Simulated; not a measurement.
Numerical settings for the protactinium ion Pa36+, [Kr] 4d10 4f9. Method: scalar-relativistic Kohn-Sham, PBE, spin-polarised, spherical densities, point nucleus; open shells are filled with parallel spins first (spin-orbit coupling, left out, can overturn this in heavy ions); computed with a radial shooting solver on a logarithmic mesh with Libxc functionals. The defaults (mesh step 0.008 in ln r, mesh end at 40 bohr or more with all orbitals vanishing there, Anderson mixing 0.5 over 9 steps, residual threshold near 1e-9 with the energy settled to 1e-9 hartree or 1e-11 of itself, here a cap of 52 iterations) give E = -26515.778 hartree and 4f at -1510.5 eV in 14 iterations. Run on one thread of a shared host, so times are rough (Arm Neoverse V1): 0.25 s of CPU time, 0.25 s wall, 14 iterations on 2476 mesh points. Changes against that run (0 stands for a change within the tolerance of the run):

| setting | iterations | converged | E (mhartree) | e(4f) (meV) | CPU (s) |
|---|---|---|---|---|---|
| mesh step in ln r 0.012 | 14 | yes | 0 | 0 | 0.17 |
| mesh step in ln r 0.08 | 4 | no | diverged | - | 0.02 |
| mesh step in ln r 0.05 | 14 | yes | +0.227 | -0.121 | 0.06 |
| mesh end (bohr) 20 | 14 | yes | 0 | 0 | 0.25 |
| mesh end (bohr) 400 | 14 | yes | 0 | 0 | 0.26 |
| residual threshold 1e-05 | 10 | yes | 0 | +0.175 | 0.21 |
| residual threshold 0.001 | 10 | yes | 0 | +0.175 | 0.2 |
| mixing 0.05 | 18 | yes | 0 | 0 | 0.31 |
| linear mixing, mixing 0.05 | 52 | no | -355 | -4.69e+04 | 0.99 |
| linear mixing, mixing 0.2 | 52 | no | -0.0334 | -4.15 | 0.88 |
| mixing history 2 | 21 | yes | 0 | 0 | 0.33 |
| iteration cap 8 | 8 | no | +0.00232 | +0.784 | 0.16 |

No run marked as converged misses the energy by more than 1 mhartree. A mesh that ends early acts as a hard wall.
